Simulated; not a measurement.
# Molecular dynamics of BClFH$_{2}$N

Input file:

```yaml
crystal:
  periodic: [false, false, false]
  atoms:
    - { symbol: B, position_ang: [-0.075035, 0.037856, -0.01251] }
    - { symbol: Cl, position_ang: [-0.005668, -0.433165, 1.70419] }
    - { symbol: F, position_ang: [1.057122, 0.434543, -0.61123] }
    - { symbol: "N", position_ang: [-1.280779, -0.003623, -0.723617] }
    - { symbol: H, position_ang: [-2.160744, -0.298609, -0.305332] }
    - { symbol: H, position_ang: [-1.336696, 0.262999, -1.7065] }
basis:
  gaussian: { orbitals: def2-SVP }
hamiltonian:
  xc: pbe
md:
  timestep: 0.25
  n_steps: 166
  ensemble: nve
  temperature: 1000.0
  initial_velocities: maxwell_boltzmann
  seed: 6685
```

Launched with:

```bash
$ dft run input.yaml --threads 1 --pin off --max-ram 2048MiB --backend cpu --events-out ev --progress --plain --runs-dir out
```

It starts from a relaxed structure.

Output, in part (one step line in 6, the closing report, with atoms numbered from 0):

```
md step     0: t =     0.00 fs  T =  1000.0 K  F+E_penalty+E_count = -17424.30483495 eV  E_kin = 0.517040 eV  conserved = -17423.78779496 eV  (26 SCF iters)
md step     6: t =     1.50 fs  T =   960.3 K  F+E_penalty+E_count = -17424.28426932 eV  E_kin = 0.496515 eV  conserved = -17423.78775427 eV  (29 SCF iters)
md step    12: t =     3.00 fs  T =   872.0 K  F+E_penalty+E_count = -17424.23858949 eV  E_kin = 0.450847 eV  conserved = -17423.78774218 eV  (29 SCF iters)
md step    18: t =     4.50 fs  T =   751.6 K  F+E_penalty+E_count = -17424.17632752 eV  E_kin = 0.388582 eV  conserved = -17423.78774539 eV  (27 SCF iters)
md step    24: t =     6.00 fs  T =   606.2 K  F+E_penalty+E_count = -17424.10112616 eV  E_kin = 0.313439 eV  conserved = -17423.78768757 eV  (29 SCF iters)
md step    30: t =     7.50 fs  T =   489.6 K  F+E_penalty+E_count = -17424.04083017 eV  E_kin = 0.253158 eV  conserved = -17423.78767262 eV  (29 SCF iters)
md step    36: t =     9.00 fs  T =   417.8 K  F+E_penalty+E_count = -17424.00375005 eV  E_kin = 0.216040 eV  conserved = -17423.78771018 eV  (29 SCF iters)
md step    42: t =    10.50 fs  T =   360.7 K  F+E_penalty+E_count = -17423.97418040 eV  E_kin = 0.186485 eV  conserved = -17423.78769551 eV  (28 SCF iters)
md step    48: t =    12.00 fs  T =   327.3 K  F+E_penalty+E_count = -17423.95691667 eV  E_kin = 0.169226 eV  conserved = -17423.78769086 eV  (29 SCF iters)
md step    54: t =    13.50 fs  T =   317.5 K  F+E_penalty+E_count = -17423.95190585 eV  E_kin = 0.164170 eV  conserved = -17423.78773601 eV  (29 SCF iters)
md step    60: t =    15.00 fs  T =   295.1 K  F+E_penalty+E_count = -17423.94029925 eV  E_kin = 0.152591 eV  conserved = -17423.78770780 eV  (30 SCF iters)
md step    66: t =    16.50 fs  T =   281.6 K  F+E_penalty+E_count = -17423.93327872 eV  E_kin = 0.145597 eV  conserved = -17423.78768173 eV  (30 SCF iters)
md step    72: t =    18.00 fs  T =   299.7 K  F+E_penalty+E_count = -17423.94264651 eV  E_kin = 0.154933 eV  conserved = -17423.78771344 eV  (30 SCF iters)
md step    78: t =    19.50 fs  T =   325.0 K  F+E_penalty+E_count = -17423.95572501 eV  E_kin = 0.168021 eV  conserved = -17423.78770441 eV  (30 SCF iters)
md step    84: t =    21.00 fs  T =   364.3 K  F+E_penalty+E_count = -17423.97604606 eV  E_kin = 0.188359 eV  conserved = -17423.78768698 eV  (28 SCF iters)
md step    90: t =    22.50 fs  T =   426.6 K  F+E_penalty+E_count = -17424.00832335 eV  E_kin = 0.220583 eV  conserved = -17423.78774015 eV  (29 SCF iters)
md step    96: t =    24.00 fs  T =   468.3 K  F+E_penalty+E_count = -17424.02988768 eV  E_kin = 0.242155 eV  conserved = -17423.78773310 eV  (29 SCF iters)
md step   102: t =    25.50 fs  T =   491.2 K  F+E_penalty+E_count = -17424.04168337 eV  E_kin = 0.253974 eV  conserved = -17423.78770919 eV  (30 SCF iters)
md step   108: t =    27.00 fs  T =   513.8 K  F+E_penalty+E_count = -17424.05340530 eV  E_kin = 0.265667 eV  conserved = -17423.78773785 eV  (29 SCF iters)
md step   114: t =    28.50 fs  T =   512.6 K  F+E_penalty+E_count = -17424.05276538 eV  E_kin = 0.265030 eV  conserved = -17423.78773502 eV  (29 SCF iters)
md step   120: t =    30.00 fs  T =   489.9 K  F+E_penalty+E_count = -17424.04100370 eV  E_kin = 0.253303 eV  conserved = -17423.78770029 eV  (29 SCF iters)
md step   126: t =    31.50 fs  T =   471.7 K  F+E_penalty+E_count = -17424.03162689 eV  E_kin = 0.243896 eV  conserved = -17423.78773070 eV  (28 SCF iters)
md step   132: t =    33.00 fs  T =   438.5 K  F+E_penalty+E_count = -17424.01445176 eV  E_kin = 0.226729 eV  conserved = -17423.78772227 eV  (28 SCF iters)
md step   138: t =    34.50 fs  T =   400.2 K  F+E_penalty+E_count = -17423.99462510 eV  E_kin = 0.206941 eV  conserved = -17423.78768383 eV  (28 SCF iters)
md step   144: t =    36.00 fs  T =   391.6 K  F+E_penalty+E_count = -17423.99015092 eV  E_kin = 0.202450 eV  conserved = -17423.78770096 eV  (28 SCF iters)
md step   150: t =    37.50 fs  T =   399.3 K  F+E_penalty+E_count = -17423.99419447 eV  E_kin = 0.206478 eV  conserved = -17423.78771683 eV  (28 SCF iters)
md step   156: t =    39.00 fs  T =   412.0 K  F+E_penalty+E_count = -17424.00070857 eV  E_kin = 0.213027 eV  conserved = -17423.78768109 eV  (29 SCF iters)
md step   162: t =    40.50 fs  T =   455.2 K  F+E_penalty+E_count = -17424.02307222 eV  E_kin = 0.235361 eV  conserved = -17423.78771097 eV  (28 SCF iters)
md step   166: t =    41.50 fs  T =   489.9 K  F+E_penalty+E_count = -17424.04105576 eV  E_kin = 0.253312 eV  conserved = -17423.78774415 eV  (26 SCF iters)
Total energy: -17424.04108274 eV, -640.3216993514 hartree
Atom 0 at    -0.018775    -0.012538    -0.090776 Å, force    -0.141984     1.004476     0.526244 eV/Å
Atom 1 at    -0.040621    -0.442806     1.739456 Å, force     0.364090     0.128399    -1.559380 eV/Å
Atom 2 at     1.116007     0.481861    -0.669223 Å, force    -1.097232    -0.730340     0.608977 eV/Å
Atom 3 at    -1.308526     0.007100    -0.693027 Å, force     1.117545    -0.562079     0.857895 eV/Å
Atom 4 at    -1.992070    -0.493113    -0.125186 Å, force    -0.409519     0.178401    -0.207383 eV/Å
Atom 5 at    -1.603731     0.296164    -1.619600 Å, force     0.167100    -0.018857    -0.226354 eV/Å
Dipole moment:    -0.502618    -0.057965    -0.381634 e Å
```

The run went to its last step. The conserved energy stayed within 0.022 meV per atom of its start (net change 0.0085 meV per atom), so the integration is sound. A run of 0.042 ps of so small a system gives no equilibrium averages.

The same pairs are bonded in the first frame and the last. Pairs count as bonded within 1.25 times the sum of covalent radii (0.12 Å more for H–H).

Last frame:

```xyz
6
Properties=species:S:1:pos:R:3
B -0.019 -0.013 -0.091
Cl -0.041 -0.443 1.740
F 1.116 0.482 -0.669
N -1.308 0.007 -0.693
H -1.992 -0.493 -0.125
H -1.604 0.296 -1.620
```

Run time: 3.4 min on 1 thread of Arm Neoverse V2, on a shared host, peak memory 0.11 GiB.
